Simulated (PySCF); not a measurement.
Someone meant to run PySCF with MP2/cc-pVDZ on iminoborane (H₂BN), singlet, at a GFN2-xTB geometry.

Input for PySCF:
```python
from pyscf import gto, scf, mp

mol = gto.M(
    atom='''
B     0.69743449    0.01758553    0.01585591
N    -0.54198802   -0.01075454   -0.01043728
H     1.83680038    0.04037551    0.03791482
H    -1.53005672   -0.05302143   -0.04413341
''',
    basis='cc-pvdz',
    verbose=4,
    charge=1,
)

mf = scf.RHF(mol)
mf.kernel()

pt = mp.MP2(mf)
pt.kernel()
print('E(MP2) = %.10f' % pt.e_tot)
```

What the program printed (banner, timings and long lists left out):

```
Traceback (most recent call last):
  File "input.py", line 3, in <module>
  File "site-packages/pyscf/gto/mole.py", line 119, in M
  File "site-packages/pyscf/gto/mole.py", line 2604, in build
  File "site-packages/pyscf/gto/mole.py", line 2392, in nelec
RuntimeError: Electron number 13 and spin 0 are not consistent
Note mol.spin = 2S = Nalpha - Nbeta, not 2S+1
```

Q: What went wrong, and how is it mended?

A: The charge was typed as 1. The program stops before any SCF cycle: `RuntimeError: Electron number 13 and spin 0 are not consistent`. Mend: charge=0.
```diff
     basis='cc-pvdz',
-    charge=1,
 )
```
The mended run converges to -80.55411 Eh.
